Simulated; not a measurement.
Eu(CH2SiH3)3 (C₃H₁₅EuSi₃). Charge 0, multiplicity 7. Geometry PBE0-D4/def2-SVP; atoms count from 1.

Cartesian coordinates in Å:
```
Eu -0.5296 0.0089 -0.3104
C 1.9685 0.0298 -0.2236
Si 1.9726 -0.0518 1.6018
H 2.5523 -0.7733 -0.7005
H 2.2882 1.0112 -0.6179
H 0.4756 0.0052 2.0296
H 2.4160 -1.3592 2.1854
H 2.5512 1.0717 2.4115
C -0.5909 -2.3980 -1.1022
Si -0.1878 -1.9248 -2.8293
H 0.1966 -2.9086 -0.5291
H -1.5852 -2.8361 -0.9211
H -0.3032 -0.3896 -2.8854
H 1.2054 -2.2121 -3.2775
H -1.1696 -2.3747 -3.8654
C -0.8783 2.4088 0.4318
Si -2.0268 1.9269 1.7801
H 0.1163 2.7711 0.7325
H -1.2982 3.0190 -0.3833
H -2.2032 0.3990 1.6634
H -1.5457 2.1351 3.1779
H -3.4242 2.4413 1.6318
```

In the def2 sets Eu takes a core potential; there is no spin–orbit coupling. With an open 4f shell the SCF may have ended on a state above the lowest. The charge 0 septet is spin-contaminated (final ⟨S²⟩ up to 12.59, 12.00 for a pure state). No other spin state of charge 0 was run. The geometry of the septet was relaxed on an unsound state (⟨S²⟩ 12.62, where a pure state has 12.00).

Question: Estimate the Mulliken populations from the PBE0/def2-TZVP orbitals of the program.

Answer: 
```csv
atom,charge (e),spin (α − β),d electrons
Eu1,0.90,6.77,10.89
C2,-0.71,-0.05,–
Si3,0.12,0.00,–
H4,0.14,0.00,–
H5,0.15,0.00,–
H6,-0.04,-0.01,–
H7,-0.03,0.00,–
H8,-0.03,0.00,–
C9,-0.64,-0.36,–
Si10,0.16,0.00,–
H11,0.16,0.01,–
H12,0.16,0.01,–
H13,-0.06,-0.02,–
H14,-0.01,0.00,–
H15,-0.02,-0.01,–
C16,-0.62,-0.35,–
Si17,0.13,0.00,–
H18,0.16,0.01,–
H19,0.15,0.01,–
H20,-0.05,-0.02,–
H21,-0.01,-0.01,–
H22,-0.02,-0.01,–
```
Mulliken values and Mayer orders depend strongly on the basis.

Question: Where does the spin sit?

Answer: Summed by element: Eu 6.77, C -0.75, Si 0.00, H -0.02, of 6 unpaired in all. Largest on single atoms: Eu1 6.77, C9 -0.36, C16 -0.35.

Question: And the Mayer bond orders between bonded heavy atoms (over 0.3)?

Answer: Eu1–C2 0.56 (2.50 Å); Eu1–C9 0.57 (2.53 Å); Eu1–C16 0.56 (2.54 Å); C2–Si3 1.16 (1.83 Å); C9–Si10 1.09 (1.84 Å); C16–Si17 1.09 (1.84 Å).
